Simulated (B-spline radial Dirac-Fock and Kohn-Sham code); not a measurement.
## Auger decay of the L3 hole in Md²⁺

System: Md²⁺ in the configuration [Rn] 5f13, inside a Watson sphere of charge -2 and radius 3 Å (a model of the Madelung potential; inside it an electron's potential energy is raised by 9.6 eV).

Input of the calculation (task.json; shells as n, l, electrons):

```json
{"items": [{
  "Z": 101,
  "q": 2,
  "cfg": [[1, 0, 2], [2, 0, 2], [2, 1, 6], [3, 0, 2], [3, 1, 6], [3, 2, 10], [4, 0, 2], [4, 1, 6], [4, 2, 10], [4, 3, 14], [5, 0, 2], [5, 1, 6], [5, 2, 10], [5, 3, 13], [6, 0, 2], [6, 1, 6]],
  "A": 258,
  "rrms": 5.8921,
  "watson": [-2, 3.0],
  "do": ["binding", "quiet", "decay"],
  "holes": ["K", "L1", "L2", "L3", "M1", "M2", "M3", "M4", "M5", "N1", "N2", "N3", "N4", "N5", "N6", "N7"]
}]}
```

Launch: `python xray_run.py task.json out`

Method: independent-particle rates on relativistic LDA orbitals of the hole state (multipoles up to L = 3, Coulomb Auger matrix elements, transition energies from Dirac-Fock). Computed with a B-spline atomic structure program. Kinetic energies are configuration averages from the vacuum level; the two-hole energies are estimated from single-hole states.

| transition | kinetic energy (eV) | width (meV) | share (%) |
| --- | --- | --- | --- |
| L3-M1M3 | 8253.1 | 164 | 3.2 |
| L3-M2M3 | 8675.7 | 281 | 5.5 |
| L3-M2M5 | 9608.5 | 84.6 | 1.7 |
| L3-M3M3 | 10128.5 | 293 | 5.7 |
| L3-M3M4 | 10791.5 | 337 | 6.6 |
| L3-M3M5 | 11072.4 | 404 | 7.9 |
| L3-M4M5 | 11723.1 | 876 | 17.2 |
| L3-M5M5 | 12000.8 | 535 | 10.5 |
| L3-M3N2 | 13902.5 | 69.6 | 1.4 |
| L3-M3N3 | 14308.4 | 128 | 2.5 |
| L3-M3N4 | 14624.0 | 81.5 | 1.6 |
| L3-M3N5 | 14696.3 | 96.3 | 1.9 |
| L3-M5N3 | 15250.2 | 73.5 | 1.4 |
| L3-M4N5 | 15365.3 | 148 | 2.9 |
| L3-M5N4 | 15566.4 | 179 | 3.5 |
| L3-M5N5 | 15639.8 | 208 | 4.1 |

The listed channels hold 78 % of the non-radiative rate. Summed by principal shells, of 5.10 eV in all: LMM 61.4 %, LMN 27.9 %, LMO 6.0 %, LNN 2.9 %, LNO 1.2 %, LMP 0.4 %.
